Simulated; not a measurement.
Reaction (substitution at a C–C bond): `BCC(O)[SiH3]` + H₂S → `OC([SiH3])S` + `BC`

Isolated molecules relaxed with PBE0-D4/def2-TZVP; ΔE leaves out vibrations. CBS: MP2 limit from def2 TZ/QZ plus the TZ coupled-cluster correction, frozen cores. This one scheme is used for every species. DFT in def2-TZVPP. One conformer a species, not always the lowest.

| level | ΔE (kJ/mol) | difference from CCSD(T)/CBS |
| --- | --- | --- |
| PBE-D4 | 3.2 | -7.1 |
| r2SCAN-D4 | 5.6 | -4.7 |
| ωB97X-V | 9.9 | -0.4 |
| PBE | 1.6 | -8.7 |
| r2SCAN | 4.8 | -5.5 |
| HF/def2-TZVPP | 13.2 | 2.9 |
| CCSD(T)/def2-TZVPP | 13.5 | 3.2 |
| HF/def2-QZVPP | 12.9 | 2.6 |
| SCS-MP2/def2-QZVPP | 9.5 | -0.8 |
| HF/CBS(def2) | 12.8 | 2.5 |
| CCSD(T)/CBS | 10.3 | 0 |

Largest T1 diagnostic among the species: 0.012.

From PBE to PBE0 (25 % exact exchange), in def2-TZVPP and without D4, ΔE moves by +3.5 kJ/mol.

CCSD(T)/CBS has its own doubt, a few kJ/mol and more with outer-core shells, so smaller differences from it don't rank the levels.

Wall times of runs on species here (3 to 14 atoms): PBE-D4/def2-TZVPP single point (4 runs), 0.2 to 3.7 s each; CCSD(T)/def2-TZVPP single point (4 runs), 0.3 s to 5.7 min each. They ran on 2 to 4 threads of Arm Neoverse V1 (where recorded). Some hosts were shared with other jobs. The program was a development build.
